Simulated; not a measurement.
The fermium ion Fm32+, configuration [Xe] 4f14 (the NIST ground configuration).

Method: non-relativistic Kohn-Sham, PBE, spin-polarised, spherical densities, point nucleus; relativity is left out, which matters for an element this heavy; computed with a radial shooting solver on a logarithmic mesh with Libxc functionals.

Energy parts (eV):
| part | energy |
|---|---|
| total | -839227.65 |
| kinetic | 839111.59 |
| electron-nucleus | -1923934.22 |
| Hartree | 258105.97 |
| exchange-correlation | -12511.00 |

Orbitals (lengths in bohr, moments of r in powers of bohr; r(90%) holds 90 % of the orbital's charge):
| orbital | occ. | eigenvalue (eV) | <r^2> | <r^4> | <r> | r(90%) |
|---|---|---|---|---|---|---|
| 1s | 2 | -120419.3 | 0.0003050 | 2.341e-07 | 0.01511 | 0.0268 |
| 2s | 2 | -22033.47 | 0.004653 | 0.00003609 | 0.06304 | 0.0964 |
| 2p | 6 | -21408.64 | 0.003408 | 0.00002226 | 0.05310 | 0.0855 |
| 3s | 2 | -6398.645 | 0.02760 | 0.001124 | 0.1557 | 0.226 |
| 3p | 6 | -6088.190 | 0.02506 | 0.0009654 | 0.1473 | 0.219 |
| 3d | 10 | -5509.518 | 0.01879 | 0.0006036 | 0.1272 | 0.195 |
| 4s | 2 | -2343.638 | 0.1184 | 0.01964 | 0.3247 | 0.460 |
| 4p | 6 | -2195.551 | 0.1174 | 0.01968 | 0.3223 | 0.462 |
| 4d | 10 | -1919.017 | 0.1131 | 0.01914 | 0.3144 | 0.461 |
| 4f | 14 | -1534.251 | 0.09892 | 0.01628 | 0.2932 | 0.445 |
| 5s | 2 | -1139.285 | 0.4078 | 0.2233 | 0.6057 | 0.840 |
| 5p | 6 | -1073.126 | 0.4224 | 0.2415 | 0.6154 | 0.858 |
| 5d | 0 | -952.8270 | 0.4518 | 0.2812 | 0.6344 | 0.894 |
| 6s | 0 | -678.6015 | 1.082 | 1.535 | 0.9874 | 1.35 |

The highest occupied level is 5p at -1073.1 eV. The electron density at the nucleus is 7.241e+05 e/bohr^3. Virial ratio -V/T = 2.00014. Summed over all electrons, <r^2> = 7.231 bohr^2, which gives a Langevin (diamagnetic) susceptibility term of -5.73 x 10^-6 cm^3/mol.

Run time: the calculation behind this needed 0.19 s on one thread (processor not recorded).
